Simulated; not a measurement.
Species: cyclopentaneselenol, C5H10Se, net charge 0, singlet state. SMILES: [SeH]C1CCCC1
Geometry from a B3LYP-D3(BJ)/def2-TZVP optimisation:
```
C
H 1 1.0904
C 1 1.5253 2 110.30
H 3 1.0904 1 112.99 2 -47.45
H 3 1.0925 4 107.65 1 120.59
C 1 1.5305 2 110.04 3 113.61
H 6 1.0895 1 112.55 2 41.94
H 6 1.0931 7 107.38 1 -120.35
C 3 1.5377 4 113.33 5 122.79
H 9 1.0900 3 112.08 4 -83.31
H 9 1.0916 10 106.96 3 -120.49
C 6 1.5477 7 113.14 8 -121.67
H 12 1.0899 6 110.80 7 99.20
H 12 1.0902 13 106.80 6 120.92
Se 1 1.9763 2 106.68 3 -126.31
H 15 1.4724 1 95.27 2 59.63
```
Charge 0, spin multiplicity 1.

Computed values are from the program. Cores are frozen in the correlated levels unless marked. Open shells are spin-unrestricted. No spin-orbit coupling. Frozen are the shells of the preceding noble gas and the d and f shells that filled before the atom's block. Non-relativistic. Basis-set limits of correlation are two-point, X^-3; Hartree-Fock from the larger set.

**Question.** What is the T1 diagnostic at CCSD/cc-pVQZ?

**Answer.** 0.010.

**Question.** What is the total energy at CCSD(T)/CBS(cc-pVTZ,cc-pVQZ)?

**Answer.** -2596.3553 Eh.

**Question.** What is the dipole moment at CCSD(T)/aug-cc-pVDZ?

**Answer.** 1.75 D.

**Question.** What is the atomisation energy De at CCSD(T)/CBS(cc-pVTZ,cc-pVQZ)?

**Answer.** 6286.4 kJ/mol.
